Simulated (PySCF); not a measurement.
A side-by-side comparison of computed properties.

First species: 3-fluorobenzoic acid, C₇H₅FO₂.
SMILES: `O=C(O)C1=CC=CC(F)=C1`

Second species: 1-methylspiro(2.4)hepta-4,6-diene, C8H10.
Atom-mapped SMILES: `[CH3:1][C@H:2]1[CH2:3][C:4]12[CH:5]=[CH:6][CH:7]=[CH:8]2` (hydrogens: H9, H10, H11 on C1; H12 on C2; H13, H14 on C3; H15 on C5; H16 on C6; H17 on C7; H18 on C8)

Structure used (GFN2-xTB), in Å, numbered top down from 1:
```xyz
18
C8H10 angstrom
C     -2.0670   -0.3751    0.9185
C     -1.2148   -0.5051   -0.3156
C     -0.9345    0.6637   -1.1803
C      0.1952    0.0818   -0.3437
C      1.3118   -0.6572   -0.9498
C      2.4292   -0.4036   -0.2463
C      2.1112    0.5050    0.8295
C      0.8000    0.8011    0.7852
H     -1.7378   -1.0724    1.6868
H     -3.1050   -0.5977    0.6748
H     -2.0176    0.6320    1.3220
H     -1.3046   -1.4674   -0.8071
H     -1.3074    1.6295   -0.8744
H     -0.8699    0.5321   -2.2496
H      1.2042   -1.2903   -1.8113
H      3.4114   -0.7993   -0.4321
H      2.8292    0.8744    1.5394
H      0.2577    1.4546    1.4425
```

Levels: PBE0/def2-SVPD for dipole moment, HOMO energy, LUMO energy, HOMO–LUMO gap, static isotropic polarisability and electronic spatial extent ⟨r²⟩ about the centre of nuclear charge; TDDFT PBE0/def2-SVPD for lowest singlet excitation; TDA PBE0/def2-SVPD for lowest triplet excitation (Tamm–Dancoff); GFN2-xTB for rotational constant A and rotational constant C. Geometries: GFN2-xTB. All species are isolated and taken at one optimised geometry, non-relativistic unless stated; the electronic structure was computed with PySCF and density fitting.

The conformers computed, where there is a choice (atom-mapped SMILES and torsion angles):
- `[O:1]=[C:2]([OH:3])[c:4]1[cH:5][cH:6][cH:7][c:8]([F:9])[cH:10]1`: O1–C2–C4–C5 0°, H–O3–C2–O1 0°

```tsv
property	column X	column Y
dipole moment	1.29 D	0.61 D
HOMO energy	-6.12 eV	-7.65 eV
LUMO energy	-0.59 eV	-1.82 eV
HOMO–LUMO gap	5.53 eV	5.83 eV
lowest singlet excitation	4.78 eV	4.89 eV
lowest triplet excitation (Tamm–Dancoff)	2.97 eV	3.75 eV
static isotropic polarisability	89.4 au	87.2 au
electronic spatial extent ⟨r²⟩ about the centre of nuclear charge	925 bohr²	1484 bohr²
rotational constant A	4.357 GHz	2.659 GHz
rotational constant C	1.455 GHz	0.696 GHz
```

Which column belongs to which species?

Column X is the second species and column Y the first. The first has 15 atoms and 72 electrons, the second 18 and 58.

How does each property change from the first species to the second?

dipole moment +0.68 D; HOMO energy +1.53 eV; LUMO energy +1.23 eV; HOMO–LUMO gap -0.30 eV; lowest singlet excitation -0.11 eV; lowest triplet excitation (Tamm–Dancoff) -0.78 eV; static isotropic polarisability +2.2 au; electronic spatial extent ⟨r²⟩ about the centre of nuclear charge -559 bohr²; rotational constant A +1.698 GHz; rotational constant C +0.759 GHz.

On the first: S1 lies 0.94 eV below the HOMO–LUMO gap; its leading configuration is HOMO→LUMO, weight 0.81. The 6 singlets span 4.89 to 6.86 eV, and their oscillator strengths add up to 0.86.

On the second: S1 lies 0.75 eV below the HOMO–LUMO gap; its leading configuration is HOMO→LUMO, weight 0.99. The 8 singlets span 4.78 to 7.24 eV, and their oscillator strengths add up to 0.32.

Of two timed runs behind this (TDDFT PBE0/def2-SVPD; inputs of 15 to 18 atoms), the shorter took 47 s of wall time and the longer 4 min, on one thread of Intel Xeon at 2.5 GHz (where recorded). Some hosts were shared, so the times are rough.
